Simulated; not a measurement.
All-electron atom: No IV in [Rn] 5f13 (the NIST ground configuration).

All-electron calculation, scalar-relativistic Kohn-Sham, SCAN, spin-unpolarised, spherical densities, finite nucleus; meta-GGA in the generalised Kohn-Sham scheme; Fermi nuclear charge, rms radius 5.9 fm (estimated from 0.836 A^(1/3) + 0.57 fm). Program: a radial shooting solver on a logarithmic mesh with Libxc functionals.

Energy parts (eV):
| part | energy |
|---|---|
| total | -994447.31 |
| kinetic | 1229029.92 |
| electron-nucleus | -2569649.12 |
| Hartree | 361734.64 |
| exchange-correlation | -15562.74 |

Orbitals (lengths in bohr, moments of r in powers of bohr):
1s: occ. 2; eigenvalue (eV) -150121.1; <1/r> 149.8; <r> 0.01161; <r^2> 0.0001927
2s: occ. 2; eigenvalue (eV) -29314.78; <1/r> 35.42; <r> 0.04867; <r^2> 0.002835
2p: occ. 6; eigenvalue (eV) -23336.76; <1/r> 27.63; <r> 0.04691; <r^2> 0.002706
3s: occ. 2; eigenvalue (eV) -7675.494; <1/r> 12.90; <r> 0.1260; <r^2> 0.01822
3p: occ. 6; eigenvalue (eV) -6049.229; <1/r> 10.76; <r> 0.1328; <r^2> 0.02050
3d: occ. 10; eigenvalue (eV) -4855.463; <1/r> 9.828; <r> 0.1217; <r^2> 0.01729
4s: occ. 2; eigenvalue (eV) -2097.688; <1/r> 5.647; <r> 0.2701; <r^2> 0.08233
4p: occ. 6; eigenvalue (eV) -1567.683; <1/r> 4.820; <r> 0.2956; <r^2> 0.09917
4d: occ. 10; eigenvalue (eV) -1110.518; <1/r> 4.340; <r> 0.3055; <r^2> 0.1072
4f: occ. 14; eigenvalue (eV) -655.5520; <1/r> 3.995; <r> 0.2946; <r^2> 0.1006
5s: occ. 2; eigenvalue (eV) -509.5189; <1/r> 2.617; <r> 0.5463; <r^2> 0.3334
5p: occ. 6; eigenvalue (eV) -339.1753; <1/r> 2.217; <r> 0.6202; <r^2> 0.4313
5d: occ. 10; eigenvalue (eV) -180.6386; <1/r> 1.871; <r> 0.7129; <r^2> 0.5768
6s: occ. 2; eigenvalue (eV) -93.6314; <1/r> 1.106; <r> 1.201; <r^2> 1.611
6p: occ. 6; eigenvalue (eV) -54.9110; <1/r> 0.8482; <r> 1.512; <r^2> 2.564
5f: occ. 13; eigenvalue (eV) -36.8525; <1/r> 1.320; <r> 1.005; <r^2> 1.221

The highest occupied level is 5f at -36.853 eV. Summed over all electrons, <r^2> = 47.10 bohr^2, which gives a Langevin (diamagnetic) susceptibility term of -37.3 x 10^-6 cm^3/mol. The density falls to 0.001 e/bohr^3 at r = 3.23 bohr. The electron density at the nucleus is 1.636e+07 e/bohr^3 (large components only). For comparison, the ionisation energy in NIST's Atomic Spectra Database is 41.5 eV (semi-empirical). In exact Kohn-Sham theory the highest level is minus the ionisation energy, but local and semilocal functionals leave it too shallow, through self-interaction and a potential that decays too fast; potentials with the right tail come closer.

Beside tabulated values, note that spin-unpolarised runs miss the spin-polarisation part of the exchange energy of open shells, and scalar-relativistic runs lack spin-orbit coupling.

Timing: the calculation behind this needed 0.22 s of wall time on one thread of Arm Neoverse N1. The host was shared with other jobs, which can slow a run.
